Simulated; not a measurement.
`C[SiH](C)P` + HI → `C[SiH](C)I` + PH₃ at 298.15 K and 1 bar (cleavage of the Si–P bond).

Gas-phase electronic energies from the program, PBE0-D4/def2-TZVP geometries. CBS: MP2 limit from def2 TZ/QZ plus the TZ coupled-cluster correction, frozen cores. This one scheme is used for every species. Elements past krypton have def2 core potentials. For I outer-core shells are correlated without core-valence functions, which leaves a few kJ/mol of doubt a bond. One conformer a species, not always the lowest.

| species | CCSD(T)/CBS energy (Eh) | H − E (kJ/mol) | S (J/(mol·K)) |
| --- | --- | --- | --- |
| `C[SiH](C)P` | -711.56475 | 285.9 | 355.6 |
| HI | -298.03592 | 22.7 | 206.5 |
| `C[SiH](C)I` | -666.90817 | 239.5 | 355.0 |
| PH₃ | -342.72256 | 73.1 | 210.2 |

H − E and S are ideal-gas, rigid-rotor, harmonic terms from PBE0-D4/def2-TZVP, for one conformer and one mirror image of each species. 1 Eh = 2625.50 kJ/mol, R = 8.31446 J/(mol·K).

Question: By hand: ΔE, ΔH, ΔS and ΔG.

Answer: ΔE = (-666.90817) + (-342.72256) − (-711.56475) − (-298.03592) = -0.03006 Eh = -78.9 kJ/mol. Δ(H − E) = 239.5 + 73.1 − 285.9 − 22.7 = 4.0, so ΔH = -74.9 kJ/mol. ΔS = 355.0 + 210.2 − 355.6 − 206.5 = 3.1 J/(mol·K). ΔG = -74.9 − 298.15 × (3.1)/1000 = -75.8 kJ/mol.

Question: By hand: the equilibrium constant, and the temperature at which ΔG would vanish if ΔH and ΔS stayed fixed.

Answer: log₁₀ K = −ΔG/(RT ln 10) = 13.3. ΔH and −TΔS have one sign here, so there is no such temperature. One of them is within its doubt of zero, so this could turn.

The number of gas molecules stays the same, so ΔS is small and ΔH decides. A doubt of 5 kJ/mol in ΔE shifts log₁₀ K by 0.9 here. Other conformers and mirror images would add mixing entropy, several J/(mol·K) or more a flexible species. These are equilibria of isolated gas molecules and say nothing of rates. Largest T1 diagnostic: 0.013 (customary marks: 0.02 for closed shells, 0.045 for open ones).

Wall times of runs on species here (2 to 13 atoms): PBE0-D4/def2-TZVP relaxation (4 runs), 2 to 21 s each; PBE0-D4/def2-TZVP vibrational analysis (4 runs), 3.6 s to 2.9 min each. They ran on 2 to 4 threads of AMD EPYC 9R45 or Arm Neoverse V2 (where recorded). Some hosts were shared, and the program was a development build.
